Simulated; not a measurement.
Reaction: CaCl2 (SMILES [Cl][Ca][Cl]) → CaCl2+ (parent SMILES [Cl][Ca][Cl], doublet) + e-
Each species at its own B3LYP-D3(BJ)/def2-TZVP geometry. CaCl2 is linear; the cation is bent, with two equal Ca-Cl bonds and no Cl-Cl bond. A cation with a Cl-Cl bond (Ca2+ beside Cl2-) may lie lower and isn't considered here.

Total energies in hartree. Open shells are spin-unrestricted; no spin-orbit coupling. Correlated methods leave the cores frozen (noble-gas shells, and filled d and f shells in the p block). No relativity. The spin of CaCl2+ (parent SMILES [Cl][Ca][Cl], doublet) was assumed, and the state is the lowest solution found for it.

| species | HF/def2-TZVPP | CCSD(T)/def2-TZVPP | HF/def2-QZVPP | CCSD(T)/def2-QZVPP | CCSDT(Q)/def2-TZVPP |
|---|---|---|---|---|---|
| 1: CaCl2 (SMILES [Cl][Ca][Cl]) | -1595.97378 | -1596.42596 | -1596.01669 | -1596.51687 | -1596.42747 |
| 2: CaCl2+ (parent SMILES [Cl][Ca][Cl], doublet) | -1595.61713 | -1596.03334 | -1595.66085 | -1596.11850 | -1596.03513 |

### Question
Work out the adiabatic ionisation energy (electronic) to this cation structure in eV: take Hartree-Fock from def2-QZVPP, extrapolate the CCSD(T) correlation energy as X^-3 (X = 3, 4), and add CCSDT(Q) - CCSD(T) in def2-TZVPP. 1 hartree = 27.211 eV.

### Answer

Species 1: correlation (64·(-0.50018) - 27·(-0.45218))/37 = -0.53521; step -0.00151; E1 = -1596.01669 + (-0.53521) + (-0.00151) = -1596.55341
Species 2: correlation (64·(-0.45765) - 27·(-0.41621))/37 = -0.48789; step -0.00179; E2 = -1595.66085 + (-0.48789) + (-0.00179) = -1596.15053
-1·E1 +1·E2 = 0.40288 hartree = 10.96 eV.
